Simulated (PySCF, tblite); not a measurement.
Isomers of C5H8F3OP, one GFN2-xTB conformer each. Single-point energies are computed at PBE0/pcSseg-1 (PySCF, gas phase, no added dispersion term), electronic only.

Question: Rank them by PBE0/pcSseg-1 energy, lowest first (kJ/mol).
A. `[CH3:1][C@H:2]1[CH2:3][P@:4](=[O:5])([C:6]([F:7])([F:8])[F:9])[CH2:10]1` with C1–C2–C3–P4 136°, C2–C3–P4–O5 -138°, C3–P4–C10–C2 12°, C1–C2–C10–P4 -136°
B. `[CH3:1]/[CH:2]=[CH:3]/[P@@:4]([CH3:5])(=[O:6])[C:7]([F:8])([F:9])[F:10]` with C2–C3–P4–C5 -133°
C. `[O:1]=[P@@H:2]1[CH2:3][CH2:4][C@H:5]([C:6]([F:7])([F:8])[F:9])[CH2:10]1` with O1–P2–C3–C4 -113°, P2–C3–C4–C5 -36°, C3–C4–C5–C6 173°, C4–C5–C10–P2 -40°
D. `[CH3:1][CH2:2][P@:3]([CH3:4])(=[O:5])[C:6]([F:7])=[C:8]([F:9])[F:10]` with C1–C2–P3–C4 -54°, C2–P3–C6–F7 -115°

Answer: C (0.0), A (78.5), B (79.6), D (167.7).

As drawn, the highest has a C=C bond outside aromatic rings, which the lowest lacks. Neighbours about 10 kJ/mol apart or less (C[C@H]1C[P@](=O)(C(F)(F)F)C1 and C/C=C/[P@@](C)(=O)C(F)(F)F) can change places with a better method, another conformer or zero-point energy. GFN2-xTB itself gives, in the same order: 0.0, 88.5, 117.8, 153.9. Both levels put the same isomer lowest; measured from each level's own lowest isomer, the values differ by up to 38.2 kJ/mol (C/C=C/[P@@](C)(=O)C(F)(F)F: 117.8 against 79.6).

Q: Which frontier levels, dipoles and rotational constants go with these structures?

A: 
| SMILES | HOMO (eV, PBE0/pcSseg-1) | LUMO (eV) | dipole (D) | A, B, C (MHz) |
| --- | --- | --- | --- | --- |
| O=[P@@H]1CC[C@H](C(F)(F)F)C1 | -7.92 | 0.48 | 3.44 | 2478, 647.1, 591.2 |
| C[C@H]1C[P@](=O)(C(F)(F)F)C1 | -8.23 | 0.55 | 4.62 | 1909, 841.8, 741.8 |
| C/C=C/[P@@](C)(=O)C(F)(F)F | -8.19 | -0.89 | 4.42 | 1647, 774.7, 685.9 |
| CC[P@](C)(=O)C(F)=C(F)F | -7.66 | -0.33 | 4.08 | 1450, 839.8, 797.5 |

Q: What happens when harmonic zero-point energies from GFN2-xTB frequencies are added?

A: 
```
                      SMILES  ZPE (kJ/mol)  electronic (kJ/mol)  with ZPE (kJ/mol)
O=[P@@H]1CC[C@H](C(F)(F)F)C1         334.5                  0.0                0.0
C[C@H]1C[P@](=O)(C(F)(F)F)C1         334.3                 78.5               78.2
  C/C=C/[P@@](C)(=O)C(F)(F)F         324.5                 79.6               69.6
     CC[P@](C)(=O)C(F)=C(F)F         326.9                167.7              160.0
```

The zero-point energies span 10.0 kJ/mol. The lowest isomer stays, but the order above it changes.

Wall time of the runs with 18 atoms in the input, where recorded: PBE0/pcSseg-1 NMR shielding in PySCF (4 runs), 38 s to 2 min each. They ran on one thread of Intel Xeon Platinum 8581C (where recorded). The times give a sense of scale. Some hosts were shared, so the times are rough.
